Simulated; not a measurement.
The lawrencium ion Lr4+, 99 electrons, occupied as [Rn] 5f13. All-electron calculation, scalar-relativistic Kohn-Sham, LDA (Slater exchange, Perdew-Wang correlation), spin-unpolarised, spherical densities, finite nucleus; Fermi nuclear charge, rms radius 5.95 fm (estimated from 0.836 A^(1/3) + 0.57 fm). Program: a radial shooting solver on a logarithmic mesh with Libxc functionals.

Unscreened Slater integrals over Kohn-Sham orbitals (eV).

integral,value
"F0(5f,5f)",25.960
"F2(5f,5f)",12.970
"F4(5f,5f)",8.5151
"F6(5f,5f)",6.2719
"F0(5f,6p)",19.539
"F2(5f,6p)",8.2827
"G2(5f,6p)",4.8881
"G4(5f,6p)",3.6970
"F0(5f,6s)",22.839
"G3(5f,6s)",6.7281
"F0(5f,5d)",29.500
"F2(5f,5d)",14.420
"F4(5f,5d)",9.4445
"G1(5f,5d)",17.540
"G3(5f,5d)",10.903
"G5(5f,5d)",7.8092
"F0(6p,6p)",16.970
"F2(6p,6p)",9.3257
"F0(6p,6s)",18.612
"G1(6p,6s)",11.284
"F0(6p,5d)",20.712
"F2(6p,5d)",6.8103
"G1(6p,5d)",1.8880
"G3(6p,5d)",1.8276
"F0(6s,6s)",21.140
"F0(6s,5d)",24.848
"G2(6s,5d)",4.3156
"F0(5d,5d)",34.901
"F2(5d,5d)",18.412
"F4(5d,5d)",12.578

Derived for the open shells (J is the average intra-shell exchange parameter used in DFT+U). 5f: F4/F2 = 0.657, F6/F2 = 0.484, J = (286 F2 + 195 F4 + 250 F6)/6435 = 1.078 eV.

Run time: the calculation behind this took 0.23 s of wall time on one thread (processor not recorded).
